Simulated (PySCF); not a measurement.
## ThOS at several levels of theory

Computed with PySCF 2.14.0 (density fitting, no spin-orbit coupling) at the geometry relaxed with TPSS:

```xyz
3
ThOS (singlet)
Th    0.0572    0.6375    0.2405
O    -0.0519   -0.5778    1.6678
S    -0.0334   -0.3723   -1.9963
```

```tsv
level	basis	state	HOMO (eV)	gap (eV)	charge on Th1 (e)	population of f-type functions on Th1 (core shells left out)	dipole about the centre of mass (D)	largest force component (eV/Å)
TPSS	Th Stuttgart RSC 1997 with ECP60, O def2-SVP, S def2-SVP	singlet	-5.06	1.95	0.73	0.94	7.52	0.01
HF	the same	singlet	-8.26	7.40	1.09	0.72	9.72	0.68
M06-L	the same	singlet	-5.01	2.56	0.94	0.93	7.91	0.44
PBE0	the same	singlet	-6.05	3.34	0.76	0.89	7.97	0.66
TPSS	Th Stuttgart RSC 1997 with ECP60, O def2-TZVP, S def2-TZVP	singlet	-5.03	1.93	1.14	0.84	7.53	0.17
TPSS	Th cc-pVDZ-X2C, O x2c-SVPall, S x2c-SVPall	singlet	-5.03	1.94	0.63	0.95	7.54	0.08
```

Charges are Mulliken's, which hang on the basis. The relaxation used the grid (50, 194), these runs (75, 302) or, all-electron (x2c bases, spin-free X2C Hamiltonian), (99, 590).

Question: What does BLYP with Th Stuttgart RSC 1997 with ECP60, O def2-SVP, S def2-SVP give here?

Answer: state singlet, HOMO (eV) -4.85, gap (eV) 1.51, charge on Th1 (e) 0.57, population of f-type functions on Th1 (core shells left out) 0.98, dipole about the centre of mass (D) 7.08, largest force component (eV/Å) 0.54. Time: 13 s on 2 threads of Intel(R) Xeon(R) Platinum 8259CL CPU @ 2.50GHz (Skylake/Cascade Lake) (shared host), from an already converged density.

In the first row's basis the gap widens with exact exchange: 1.5 to 2.6 eV for BLYP, TPSS, M06-L (none); 3.3 eV for PBE0 (a fixed share); 7.4 eV for Hartree–Fock (rising or full at long range).

No frequency check is given that shows the relaxed geometry to be a minimum.
